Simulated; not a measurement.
Results of a calculation; reference values are marked as such.
P II, configuration [Ne] 3s2 3p2 (the NIST ground configuration). Level of theory: scalar-relativistic Kohn-Sham, BP86, spin-polarised, spherical densities, finite nucleus; open shells are filled with parallel spins first; Fermi nuclear charge, rms radius 3.1889 fm (a radial shooting solver on a logarithmic mesh with Libxc functionals).

Normalised radial functions P(r) = r R(r), r in bohr:

r,3p down,3d up
0.009509,0.0026,0.0000
0.01238,0.0043,0.0000
0.01612,0.0070,0.0000
0.02083,0.0112,0.0000
0.02712,0.0181,0.0001
0.03531,0.0288,0.0002
0.04598,0.0451,0.0003
0.0594,0.0682,0.0007
0.07734,0.1015,0.0014
0.1007,0.1458,0.0028
0.1311,0.1997,0.0055
0.1694,0.2559,0.0102
0.2206,0.3056,0.0187
0.2872,0.3269,0.0329
0.374,0.2947,0.0555
0.4831,0.1927,0.0885
0.6291,0.0096,0.1368
0.8191,-0.2306,0.2018
1.067,-0.4769,0.2839
1.389,-0.6604,0.3788
1.794,-0.7183,0.4643
2.336,-0.6353,0.5192
3.042,-0.4520,0.5147
3.961,-0.2505,0.4401
5.117,-0.1065,0.3235
6.662,-0.0312,0.1990
8.675,-0.0057,0.0955
11.3,-0.0006,0.0329

3p down (empty): eigenvalue -13.057 eV, 1 radial node at r = 0.636 bohr, <r> = 2.16 bohr, 90 % of the charge inside 3.36 bohr. 3d up (empty): eigenvalue -4.289 eV, 0 radial nodes, <r> = 3.51 bohr, 90 % of the charge inside 5.80 bohr.

The run behind this needed 0.21 s (wall time) on one thread of Arm Neoverse N1. The host was shared with other jobs, which can slow a run.
